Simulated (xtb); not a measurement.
xtb input (GFN1-xTB):

```bash
xtb mol.xyz --gfn 1 --sp --chrg 0 --uhf 2
```
mol.xyz:
```
2

Bi    -0.00000000    -0.00000000    -0.77392244
Br     0.00000000     0.00000000     1.83530178
```

Output:

```
           -------------------------------------------------
          |                Calculation Setup                |
           -------------------------------------------------

           -------------------------------------------------
          |                 G F N 1 - x T B                 |
           -------------------------------------------------

        Reference                      10.1021/acs.jctc.7b00118
      * Hamiltonian:
        H0-scaling (s, p, d)           1.850000    2.250000    2.000000
        zeta-weighting                 0.000000
      * Dispersion:
        s8                             2.400000
        a1                             0.630000
        a2                             5.000000
        s9                             0.000000
      * Repulsion:
        kExp                           1.500000
        rExp                           1.000000
      * Coulomb:
        alpha                          2.000000
        third order                    atomic
        anisotropic                    false
      * Halogen bond correction:
        rad-scale                      1.300000
        damping                        0.440000

          ...................................................
          :                      SETUP                      :
          :.................................................:
          :  # basis functions                  14          :
          :  # atomic orbitals                  13          :
          :  # shells                            5          :
          :  # electrons                        12          :
          :  # halogen bonds                     0          :
          :  max. iterations                   250          :
          :  Hamiltonian                  GFN1-xTB          :
          :  restarted?                      false          :
          :  GBSA solvation                  false          :
          :  PC potential                    false          :
          :  electronic temp.          300.0000000     K    :
          :  accuracy                    1.0000000          :
          :  -> integral cutoff          0.2500000E+02      :
          :  -> integral neglect         0.1000000E-07      :
          :  -> SCF convergence          0.1000000E-05 Eh   :
          :  -> wf. convergence          0.2000000E-04 e    :
          :  Broyden damping             0.4000000          :
          :  net charge                          0          :
          :  unpaired electrons                  2          :
          ...................................................

 iter      E             dE          RMSdq      gap      omega  full diag
   1     -5.0275171 -0.502752E+01  0.201E+01    3.53       0.0  T
   2     -2.5988729  0.242864E+01  0.289E+01    0.20       1.0  T
   3     -5.9604293 -0.336156E+01  0.873E+00    2.20       1.0  T
   4     -5.9848118 -0.243825E-01  0.694E+00    2.35       1.0  T
   5     -6.0497022 -0.648904E-01  0.344E+00    3.22       1.0  T
   6     -6.0543984 -0.469620E-02  0.181E+00    3.15       1.0  T
   7     -6.0557598 -0.136137E-02  0.179E-01    3.09       1.0  T
   8     -6.0557747 -0.149218E-04  0.476E-02    3.08       1.5  T
   9     -6.0557748 -0.865233E-07  0.345E-02    3.08       2.1  T
  10     -6.0557754 -0.598727E-06  0.837E-04    3.08      84.5  T
  11     -6.0557754 -0.414884E-09  0.396E-04    3.08     178.7  T
  12     -6.0557754 -0.902656E-11  0.381E-06    3.08   18548.7  T
  13     -6.0557754  0.355271E-14  0.495E-10    3.08  100000.0  T

   *** convergence criteria satisfied after 13 iterations ***

         #    Occupation            Energy/Eh            Energy/eV
      -------------------------------------------------------------
         1        2.0000           -0.7291888             -19.8422
         2        2.0000           -0.6083724             -16.5547
         3        2.0000           -0.3788035             -10.3078
         4        2.0000           -0.3604365              -9.8080
         5        2.0000           -0.3604365              -9.8080
         6        1.0000           -0.2632296              -7.1628
         7        1.0000           -0.2632296              -7.1628 (HOMO)
         8                         -0.1501036              -4.0845 (LUMO)
         9                         -0.0040614              -0.1105
        10                         -0.0040614              -0.1105
        11                          0.0144665               0.3937
        12                          0.0144665               0.3937
        13                          0.1144059               3.1131
      -------------------------------------------------------------
                  HL-Gap            0.1131259 Eh            3.0783 eV
             Fermi-level           -0.2592498 Eh           -7.0545 eV

 transition dipole moment (au) for excitation:           6           7
     X       Y       Z
  -0.0000  -0.0000   0.0000  total (au/Debye):    0.000   0.000
 dE (eV)             :    0.000
 oscillator strength :  0.35387E-48

 SCC (total)                   0 d,  0 h,  0 min,  0.003 sec
 SCC setup                      ...        0 min,  0.000 sec (  2.856%)
 Dispersion                     ...        0 min,  0.000 sec (  0.946%)
 classical contributions        ...        0 min,  0.000 sec (  0.617%)
 integral evaluation            ...        0 min,  0.000 sec ( 17.559%)
 iterations                     ...        0 min,  0.001 sec ( 38.417%)
 molecular gradient             ...        0 min,  0.000 sec ( 14.620%)
 printout                       ...        0 min,  0.001 sec ( 24.615%)

         :::::::::::::::::::::::::::::::::::::::::::::::::::::
         ::                     SUMMARY                     ::
         :::::::::::::::::::::::::::::::::::::::::::::::::::::
         :: total energy              -6.052748430884 Eh    ::
         :: gradient norm              0.002023191657 Eh/a0 ::
         :: HOMO-LUMO gap              3.078313439638 eV    ::
         ::.................................................::
         :: SCC energy                -6.055775361814 Eh    ::
         :: -> electrostatic           0.016994597629 Eh    ::
         :: repulsion energy           0.003499632132 Eh    ::
         :: dispersion energy         -0.000472701202 Eh    ::
         :: halogen bond corr.         0.000000000000 Eh    ::
         :: add. restraining           0.000000000000 Eh    ::
         :: total charge               0.000000000000 e     ::
         :::::::::::::::::::::::::::::::::::::::::::::::::::::

           -------------------------------------------------
          |                Property Printout                |
           -------------------------------------------------

    * Orbital Energies and Occupations

         #    Occupation            Energy/Eh            Energy/eV
      -------------------------------------------------------------
         1        2.0000           -0.7291888             -19.8422
         2        2.0000           -0.6083724             -16.5547
         3        2.0000           -0.3788035             -10.3078
         4        2.0000           -0.3604365              -9.8080
         5        2.0000           -0.3604365              -9.8080
         6        1.0000           -0.2632296              -7.1628
         7        1.0000           -0.2632296              -7.1628 (HOMO)
         8                         -0.1501036              -4.0845 (LUMO)
         9                         -0.0040614              -0.1105
        10                         -0.0040614              -0.1105
        11                          0.0144665               0.3937
        12                          0.0144665               0.3937
        13                          0.1144059               3.1131
Note: The following floating-point exceptions are signalling: IEEE_DENORMAL
normal termination of xtb
      -------------------------------------------------------------
                  HL-Gap            0.1131259 Eh            3.0783 eV
             Fermi-level           -0.2592498 Eh           -7.0545 eV

  Mulliken/CM5 charges         n(s)   n(p)   n(d)
     1Bi    0.25095  0.25653   2.013  2.736  0.000
     2Br   -0.25095 -0.25653   1.972  5.274  0.005

Wiberg/Mayer (AO) data.
largest (>0.10) Wiberg bond orders for each atom

 ---------------------------------------------------------------------------
     #   Z sym  total        # sym  WBO       # sym  WBO       # sym  WBO
 ---------------------------------------------------------------------------
     1  83 Bi   1.144 --     2 Br   1.144
     2  35 Br   1.144 --     1 Bi   1.144
 ---------------------------------------------------------------------------

Topologies differ in total number of bonds
Writing topology from bond orders to xtbtopo.mol

 dipole moment from electron density (au)
     X       Y       Z
  -0.0000  -0.0000  -1.7226  total (Debye):    4.378

           -------------------------------------------------
          | TOTAL ENERGY               -6.052748430884 Eh   |
          | GRADIENT NORM               0.002023191657 Eh/α |
          | HOMO-LUMO GAP               3.078313439638 eV   |
           -------------------------------------------------

------------------------------------------------------------------------
------------------------------------------------------------------------
 total:
 SCF:
```
